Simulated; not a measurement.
Species: [Ti(CH3)2(Br)2] (charge 0, multiplicity 1).

### Question
Give a relaxed geometry from PBE-D3(BJ)/def2-SVP.

### Answer
One answer among several that fit: the end point of this relaxation, one of several conformers.
Z-matrix (Å, degrees):
```
Ti
C 1 2.0422
H 2 1.1105 1 109.83
H 2 1.1113 3 109.89 1 119.32
H 2 1.1114 3 109.87 4 121.53
C 1 2.0422 2 104.72 3 -179.19
H 6 1.1105 1 109.82 2 -179.08
H 6 1.1113 7 109.90 1 119.33
H 6 1.1114 7 109.87 8 121.53
Br 1 2.3521 2 108.37 3 65.36
Br 1 2.3521 2 108.33 3 -63.70
```
